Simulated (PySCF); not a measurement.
One formula, CH9ClSi3, several structures.

PySCF, B3LYP/def2-SVPD, density fitting, gas phase; each molecule at its own PBE0-D3(BJ)/def2-SVP geometry, one conformer. Singlet excitations by full TDDFT with frozen cores, triplets by Tamm–Dancoff TDDFT and ionisation energies by ΔSCF, from the lowest of the holes tried. 

Torsions of the conformers computed, which needn't be the lowest (atom-mapped SMILES):
- `[CH3:1][SiH2:2][Si@H:3]([SiH3:4])[Cl:5]`: C1–Si2–Si3–Si4 -59°
- `[SiH3:1][CH:2]([SiH3:3])[SiH2:4][Cl:5]`: Si1–C2–Si4–Cl5 38°
- `[CH3:1][SiH2:2][SiH2:3][SiH2:4][Cl:5]`: C1–Si2–Si3–Si4 41°, Si2–Si3–Si4–Cl5 44°
- `[SiH3:1][SiH2:2][SiH2:3][CH2:4][Cl:5]`: Si1–Si2–Si3–C4 43°, Si2–Si3–C4–Cl5 52°

Reference: `C[SiH2][Si@H]([SiH3])Cl`, with HOMO energy -7.46 eV, LUMO energy -1.07 eV, lowest singlet excitation 5.41 eV, lowest triplet excitation 4.92 eV, mean polarisability 117.0 au, dipole moment 2.43 D and vertical ionisation energy 9.35 eV.

Changes against it:

```tsv
molecule	Δ electronic energy (kcal/mol)	Δ HOMO energy (eV)	Δ LUMO energy (eV)	Δ lowest singlet excitation (eV)	Δ lowest triplet excitation (eV)	Δ mean polarisability (au)	Δ dipole moment (D)	Δ vertical ionisation energy (eV)
[SiH3][SiH2][SiH2]CCl	+37.9	-0.33	+0.40	+0.93	+0.77	-0.4	-1.00	+0.37
[SiH3]C([SiH3])([SiH3])Cl	+43.0	-0.55	+0.14	+0.50	+0.38	-7.5	-1.24	+0.67
```

Rows whose labels were lost:

| row | Δ electronic energy (kcal/mol) | Δ HOMO energy (eV) | Δ LUMO energy (eV) | Δ lowest singlet excitation (eV) | Δ lowest triplet excitation (eV) | Δ mean polarisability (au) | Δ dipole moment (D) | Δ vertical ionisation energy (eV) |
| --- | --- | --- | --- | --- | --- | --- | --- | --- |
| P | 0.0 | -0.19 | +0.19 | +0.44 | +0.39 | -1.8 | -0.93 | +0.20 |
| Q | +1.1 | -1.05 | +0.63 | +1.66 | +1.85 | -9.3 | -0.87 | +1.05 |

**Question.** Which row belongs to which of `[SiH3]C([SiH3])[SiH2]Cl` and `C[SiH2][SiH2][SiH2]Cl`?

**Answer.** P = `C[SiH2][SiH2][SiH2]Cl` and Q = `[SiH3]C([SiH3])[SiH2]Cl`. P and Q are told apart most clearly by the lowest triplet excitation (+0.39 against +1.85 eV).

**Question.** Which row has the smallest HOMO–LUMO gap and which the largest, and does the HOMO or the LUMO shift more there?

**Answer.** Smallest, counted from the reference: P, +0.38 eV (HOMO -0.19, LUMO +0.19), the larger shift being that of neither alone. Largest: Q, +1.68 eV (HOMO -1.05, LUMO +0.63), the larger shift being that of the HOMO. The gap of the reference itself lies below all of them.

Timing: 5 timed runs behind this (TDDFT B3LYP/def2-SVPD; inputs of 14 atoms) took 53 s to 5.5 min of wall time each (median 2.3 min), on one thread of various Arm Neoverse processors. The hosts were shared with other jobs, which can slow a run.
